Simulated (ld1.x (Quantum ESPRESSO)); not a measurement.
## Building the RRKJ potential for gold (Au) (PBE, fully relativistic).

- Element: gold
- Generator: ld1.x (Quantum ESPRESSO) 7.5
- Type: norm-conserving RRKJ (Kleinman–Bylander form)
- Functional: PBE
- Relativity: fully relativistic
- Frozen core: [Xe] 4f14
- Valence charge: 11
- Reference configuration: 5d10 6s0.75 6p0.25
- Partial waves: 6p (bound): rc 2.70 bohr; 5d (bound): rc 2.20 bohr; 6s (bound): rc 2.30 bohr
- Local potential: the s channel
- Core correction: Bessel-smoothed model core, default radius (core density twice the valence density)

Open shells are filled in proportion to 2j + 1 (rel_dist='average').

All-electron outer shells of the reference configuration (PBE, scalar-relativistic, ld1.x):

| shell | level (eV) | outermost node (bohr) | outermost maximum (bohr) |
| --- | --- | --- | --- |
| 4f | -81.73 | – | 0.37 |
| 5p | -60.40 | 0.52 | 0.96 |
| 5d | -7.48 | 0.56 | 1.21 |
| 6s | -6.22 | 1.11 | 2.29 |
| 6p | -1.12 | 1.32 | 3.60 |

(1) Does this generation succeed?

Answers

(1) No. ld1.x (Quantum ESPRESSO) 7.5 stopped with "compute_phi: phi has nodes before r_c": the RRKJ expansion in Bessel functions gave a pseudo-wave with a node inside its radius. Before that it printed "This function has    1 nodes for 0 < r <    2.733".

Run time: the run behind this lasted 0.61 s of wall time on one thread (processor not recorded).
